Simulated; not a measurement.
`C[N]1[AlH][CH]1[SiH3]` → `C[N]1[CH2][AlH]1` + `[SiH2]` at 400 K and 1 bar (silylene formation by 1,1-elimination).

Program: an electronic-structure code. Geometries: PBE0-D4/def2-TZVP. ΔE: electronic, gas phase. CCSD(T)/CBS adds triple-zeta CCSD(T) − MP2 to the extrapolated MP2 energy (def2 sets, frozen cores). This one scheme is used for every species.

```
                species  CCSD(T)/CBS energy (Eh)  H − E (kJ/mol)  S (J/(mol·K))
`C[N]1[AlH][CH]1[SiH3]`               -666.65729           276.1          399.8
     `C[N]1[CH2][AlH]1`               -376.37499           226.3          331.1
               `[SiH2]`               -290.19011            44.2          218.1
```

H − E and S are ideal-gas, rigid-rotor, harmonic terms from PBE0-D4/def2-TZVP, for one conformer and one mirror image of each species. 1 Eh = 2625.50 kJ/mol, R = 8.31446 J/(mol·K).

Question: By hand: ΔE, ΔH, ΔS and ΔG.

Answer: ΔE = (-376.37499) + (-290.19011) − (-666.65729) = 0.09219 Eh = 242.0 kJ/mol. Δ(H − E) = 226.3 + 44.2 − 276.1 = -5.6, so ΔH = 236.4 kJ/mol. ΔS = 331.1 + 218.1 − 399.8 = 149.4 J/(mol·K). ΔG = 236.4 − 400 × (149.4)/1000 = 176.6 kJ/mol.

Question: By hand: the equilibrium constant, and the temperature at which ΔG would vanish if ΔH and ΔS stayed fixed.

Answer: log₁₀ K = −ΔG/(RT ln 10) = -23.1. ΔG = 0 at ΔH/ΔS = 1582 K.

The number of gas molecules changes by +1, which sets the sign of ΔS. A doubt of 5 kJ/mol in ΔE shifts log₁₀ K by 0.7 here. Other conformers and mirror images would add mixing entropy, several J/(mol·K) or more a flexible species. These are equilibria of isolated gas molecules and say nothing of rates. Largest T1 diagnostic: 0.015 (customary marks: 0.02 for closed shells, 0.045 for open ones).

Wall times of runs on species here (3 to 13 atoms): PBE0-D4/def2-TZVP relaxation (3 runs), 1.3 to 39 s each; PBE0-D4/def2-TZVP vibrational analysis (3 runs), 0.9 s to 4.5 min each. They ran on 2 to 4 threads of Arm Neoverse V2 (where recorded). Some hosts were shared with other jobs. The program was a development build.
